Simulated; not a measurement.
Reaction (cleavage of the Ga–B bond): `C[B]([GaH2])[TeH]` + PH₃ → `[PH2][GaH2]` + `CB[TeH]`

Computed with an electronic-structure code on PBE0-D4/def2-TZVP structures; ΔE is electronic, products minus reactants. CBS: MP2 limit from def2 TZ/QZ plus the TZ coupled-cluster correction, frozen cores. This one scheme is used for every species. Functionals use def2-TZVPP. Elements past krypton have def2 core potentials. For Ga, Te outer-core shells are correlated without core-valence functions, which leaves a few kJ/mol of doubt a bond. Scalar relativity is left out up to krypton.

`C[B]([GaH2])[TeH]`:

```xyz
10

C     0.611   -0.203    1.185
B    -0.300   -0.077   -0.085
Ga    0.362    0.810   -1.855
Te   -2.292   -0.817   -0.080
H     0.951    0.792    1.499
H     1.526   -0.753    0.934
H     0.146   -0.690    2.045
H     1.092   -0.019   -2.982
H     0.184    2.350   -2.144
H    -2.281   -1.392    1.482
```

PH₃:

```xyz
4

P    -0.442    0.375   -0.034
H     0.699    0.595    0.782
H     0.339   -0.004   -1.157
H    -0.596   -0.965    0.409
```

`[PH2][GaH2]`:

```xyz
6

P     1.192    0.236   -0.688
Ga   -0.484   -0.342    0.791
H     0.716    1.553   -0.919
H     0.567   -0.333   -1.826
H    -1.093   -1.786    0.729
H    -0.898    0.673    1.913
```

`CB[TeH]`:

Cartesian coordinates in Å:
```
C -0.035 -0.696 0.657
B -0.343 0.729 0.118
Te 0.247 1.485 -1.772
H 0.515 -0.611 1.603
H -0.976 -1.195 0.919
H 0.528 -1.344 -0.014
H -0.960 1.526 0.764
H 1.024 0.106 -2.275
```

Is it downhill or uphill in electronic energy at CCSD(T)/CBS, and by how much? (Best estimate.)

The program gave: Downhill: ΔE = -55.8 kJ/mol.

What do these levels give: revPBE-D4, B97M-V, BHLYP, SCS-MP2/def2-TZVPP, CCSD/def2-TZVPP, CCSD(T)/def2-TZVPP? (An estimate is asked.)

The program gave: revPBE-D4 -56.4, B97M-V -63.1, BHLYP -67.8, SCS-MP2/def2-TZVPP -59.2, CCSD/def2-TZVPP -58.5, CCSD(T)/def2-TZVPP -57.0 kJ/mol.

Largest T1 diagnostic among the species: 0.014.

In def2-TZVPP, CCSD(T) changes the Hartree–Fock value by +14.8 kJ/mol (the triples alone add +1.4 kJ/mol) and MP2 changes it by +12.2 kJ/mol. From BLYP to BHLYP (50 % exact exchange), in def2-TZVPP and without D4, ΔE moves by −4.9 kJ/mol.

Wall times of runs on species here (4 to 10 atoms): revPBE-D4/def2-TZVPP single point (4 runs), 0.55 to 2.5 s each; PBE-D4/def2-TZVPP single point (4 runs), 0.7 to 3.1 s each; PBE0-D4/def2-TZVPP single point (4 runs), 0.65 to 4.2 s each; PBE0-D4/def2-TZVP relaxation (4 runs), 2.5 s to 2.7 min each; CCSD(T)/def2-TZVPP single point (4 runs), 1 s to 4.9 min each; PBE0-D4/def2-TZVP vibrational analysis (4 runs), 8.5 s to 3.2 min each. They ran on 2 to 4 threads of various Arm Neoverse and Intel Xeon processors (where recorded). Some hosts were shared, so the times are rough. The program was a development build.
